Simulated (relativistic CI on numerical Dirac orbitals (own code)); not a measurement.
# Forbidden lines of Db CIII

These numbers are calculated, not measured: Dirac-Coulomb-Breit CI, KLI orbitals optimised for each configuration, QED by a radiative potential, unscaled Slater integrals (own radial code, finite nucleus).

Configurations in the expansion (outside the closed core 1s2): 2s, 2p, 3s, 3p, 3d, 4s, 4p, 4d, 4f, 5s, 5p, 5d, 5f, 5g. Levels of other configurations are missing.

```csv
λ vac (Å),Lower,Upper,Type,A (s⁻¹),gf,Branching (%)
0.3117,2p 2P°_1/2 [2],5f 2F°_5/2 [20],E2,3.64e+13,3.18e-03,4.0
0.3401,2p 2P°_1/2 [2],4f 2F°_5/2 [13],E2,5.03e+13,5.23e-03,2.9
0.3919,2p 2P°_3/2 [3],5f 2F°_7/2 [23],E2,4.36e+13,8.04e-03,5.1
0.4370,2p 2P°_3/2 [3],4f 2F°_7/2 [15],E2,6.43e+13,1.47e-02,4.0
1.1255,3d 2D_3/2 [7],5g 2G_7/2 [22],E2,1.23e+13,1.87e-02,2.4
1.1819,3d 2D_5/2 [8],5g 2G_9/2 [24],E2,1.31e+13,2.74e-02,2.7
```

Terms are leading LS components. Brackets give the number of a level in order of energy, since labels repeat. The list gives strong lines, with weight on those to low levels. Levels whose partners in the same complex of configurations lie outside the list can be far off, and so can their lines. Rates are taken at the computed energies, electric ones in the length gauge.

At this charge energies of transitions that change n are usually good to better than 1 %, and those within a shell (Δn = 0) to a few per cent.

The calculation behind this took 0.65 s of wall time on one thread (processor not recorded).
